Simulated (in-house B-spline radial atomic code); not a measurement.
# Removing one electron from Cn

Closed shell [Rn] 5f14 6d10 7s2. Computed with a B-spline radial code for spherical atoms: Koopmans values of Dirac-Hartree-Fock plus a diagonal self-energy, in second order or with its direct term screened (direct RPA, with the hole-particle interaction, or full time-dependent Hartree-Fock), linearised in energy; no-pair Dirac-Coulomb Hamiltonian, finite nucleus. Shifts add to the Koopmans value (the ΔSCF shift is orbital relaxation alone); the final value takes TDHF screening with Breit and QED.

Command:
```bash
python run_mb.py task.json out
```
Settings (nuclear radius in fm, box in bohr, cutoff in hartree):
```
basis_form          2
Z                   112
core_configuration  [Rn] 5f14 6d10 7s2
rms_radius          6.07159
mass_number         285
speed_of_light      137.036
box_radius          30.116
lmax                7
intervals           65
virtual_cutoff      50176.0
```

Run time, properties included: 2.8 min on 1 thread of Intel(R) Xeon(R) Platinum 8488C (shared host).

Energies in eV:

```tsv
subshell	Koopmans	ΔSCF shift	second order	direct RPA	hole-particle	TDHF	Breit + QED	final
6d5/2	12.030	-1.589	?	?	?	?	?	?
7s1/2	12.276	-0.610	1.561	0.639	0.545	0.710	-0.093	12.893
```

(1) What does the self-energy do to 6d5/2?

## Answers

(1) It shifts the removal energy by -0.510 eV in second order, 0.139 with direct RPA, -0.226 with the hole-particle term and -0.176 with TDHF screening (quasi-particle weight 0.913); Breit and QED add 0.051 eV. The final value is 11.904 eV.
